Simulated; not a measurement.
Program: an electronic-structure code. Geometries: PBE0-D4/def2-TZVP. ΔE: electronic, gas phase. CBS: MP2 limit from def2 TZ/QZ plus the TZ coupled-cluster correction, frozen cores. Elements past krypton have def2 core potentials. For I, In outer-core shells are correlated without core-valence functions, which leaves a few kJ/mol of doubt a bond. One conformer a species, not always the lowest.

Consider the redistribution: `C=C[CH2][InH][Cl]` + `CB(F)I` → `[Cl][InH][I]` + `C=CCB(C)F`.

```json
{"level": "SCS-MP2/def2-QZVPP", "ΔE (kJ/mol)": "-90.3"}
{"level": "CCSD/CBS(def2)", "ΔE (kJ/mol)": "-98.2"}
```

Question: What does CCSD(T)/CBS give? (An estimate is asked.)

Answer: Computed: -92.8 kJ/mol. The listed levels differ from it by 2.5, -5.4 kJ/mol.

Largest T1 diagnostic among the species: 0.013.

From BLYP to BHLYP (50 % exact exchange), in def2-TZVPP and without D4, ΔE moves by −20.0 kJ/mol. At CCSD(T), def2-SVP lies −16.4 kJ/mol from the extrapolated value and def2-TZVPP +4.6 kJ/mol.

CCSD(T)/CBS has its own doubt, a few kJ/mol and more with outer-core shells, so smaller differences from it don't rank the levels.

Wall-clock times of runs on species here: CCSD(T)/def2-TZVPP single point (4 runs), 6 s to 7.2 min each. They ran on 2 to 4 threads of Arm Neoverse V1 or Intel Xeon Platinum 8488C (where recorded), plus one NVIDIA H100 GPU for one of the runs. Some shared hosts and GPUs; development build.
